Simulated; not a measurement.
Neutral livermorium, 116 electrons, occupied as [Rn] 5f14 6d10 7s2 7p4 (a chosen configuration; the ground configuration is not known).

Method: scalar-relativistic Kohn-Sham, PBE, spin-polarised, spherical densities, point nucleus; open shells are filled with parallel spins first (spin-orbit coupling, left out, can overturn this in heavy ions); computed with a radial shooting solver on a logarithmic mesh with Libxc functionals.

Energy parts (eV):
total: -1412461.52
kinetic: 1997166.64
electron-nucleus: -3882789.16
Hartree: 493160.05
exchange-correlation: -19999.05

Orbitals (lengths in bohr, moments of r in powers of bohr; r(90%) holds 90 % of the orbital's charge):
orbital  occ.  eigenvalue (eV)      <r^4>  r(90%)
1s up       1        -214645.4  4.720e-08  0.0174
1s down     1        -214645.3  4.720e-08  0.0174
2s up       1        -44569.45  5.591e-06  0.0605
2s down     1        -44569.44  5.591e-06  0.0605
2p up       3        -32101.33  7.705e-06  0.0654
2p down     3        -32101.32  7.705e-06  0.0654
3s up       1        -12044.66  0.0002029   0.148
3s down     1        -12044.65  0.0002029   0.148
3p up       3        -8746.202  0.0003329   0.168
3p down     3        -8746.192  0.0003329   0.168
3d up       5        -6981.808  0.0002728   0.160
3d down     5        -6981.800  0.0002728   0.160
4s up       1        -3511.621   0.003782   0.305
4s down     1        -3511.608   0.003782   0.305
4p up       3        -2450.725   0.006670   0.352
4p down     3        -2450.711   0.006670   0.352
4d up       5        -1780.693   0.008148   0.372
4d down     5        -1780.678   0.008148   0.372
4f up       7        -1177.782   0.007233   0.363
4f down     7        -1177.769   0.007233   0.363
5s up       1        -952.0394    0.05320   0.588
5s down     1        -952.0131    0.05320   0.588
5p up       3        -597.0576     0.1039   0.696
5p down     3        -597.0341     0.1039   0.696
5d up       5        -349.4884     0.1737   0.794
5d down     5        -349.4588     0.1736   0.794
5f up       7        -125.4837     0.3609   0.955
5f down     7        -125.4429     0.3607   0.955
6s up       1        -194.3543     0.8335    1.17
6s down     1        -194.2859     0.8336    1.17
6p up       3         -94.1434      2.165    1.49
6p down     3         -94.0849      2.157    1.49
6d up       5         -26.3220      8.183    2.07
6d down     5         -26.0932      7.882    2.05
7s up       1         -22.2902      26.71    2.79
7s down     1         -21.5747      25.74    2.76
7p up       3          -5.6303      180.6    4.51
7p down     1          -4.5338      206.5    4.65

The highest occupied level is 7p down at -4.534 eV. Spin moment in Bohr magnetons: 2.

Timing: the run behind this took 0.43 s of wall time on one thread (processor not recorded).
